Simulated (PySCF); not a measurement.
## Substituent effects on chemical shifts

Parent skeleton `[CH3:1][CH2:2][C:3](=[O:4])[OH:5]`; one hydrogen on atom 1 is replaced by X. Hydrogens on one atom are averaged.

How the numbers were obtained: NMR shieldings at PBE0/pcSseg-1/GIAO, geometry from GFN2-xTB, in PySCF 2.14 (a single conformation, no solvent, non-relativistic Hamiltonian, fast rotation and ring inversion assumed for equivalent nuclei).

Scale: ¹³C, ¹H against TMS; ¹⁷O vs H2O (reference shieldings calculated alike).

Parent (X = H): C1 10.5, C2 28.6, C3 178.7, O4 437.3, O5 209.2, H(C1) 1.15, H(C2) 2.39 ppm. Effects are Δδ = δ(X) − δ(H), positive for deshielding.

Q: Give Δδ (ppm) for X = CH=NH, SOCH3, 2-thienyl, CH2Cl, OCF3.

A: 
```csv
X,SMILES,C1,C2,C3,O4,O5,H(C1),H(C2)
CH=NH,[H]/N=C\CCC(=O)O,+30.8,+3.3,-1.8,-6.3,+8.4,+1.22,+0.15
SOCH3,C[S@](=O)CCC(=O)O,+44.6,-1.6,+0.8,+2.8,-2.0,+1.20,+0.66
2-thienyl,O=C(O)CCc1cccs1,+18.7,+12.1,-1.3,-9.7,+9.3,+2.09,+0.23
CH2Cl,O=C(O)CCCCl,+20.1,+0.8,-0.3,-4.9,+2.1,+0.75,+0.38
OCF3,O=C(O)CCOC(F)(F)F,+56.1,+6.1,-4.1,+0.9,+0.7,+3.27,+0.55
```

Q: Which position responds most, and to which substituents?

A: C1: from +18.7 ppm with 2-thienyl to +56.1 ppm with OCF3.

Unscaled 17O shifts of doubly bonded oxygen tend to come out too high, by tens of ppm or more. Experimental scales use liquid or dissolved standards, which lie at an offset from isolated H2O (liquid H2O: subtract about 36 ppm).

Run times: 6 timed runs behind this (PBE0/pcSseg-1 NMR shielding; inputs of 11 to 18 atoms) took 12 to 50 s of wall time each (median 27 s), on one thread of various AMD EPYC and Arm Neoverse processors (where recorded). Some hosts were shared with other jobs, which can slow a run.
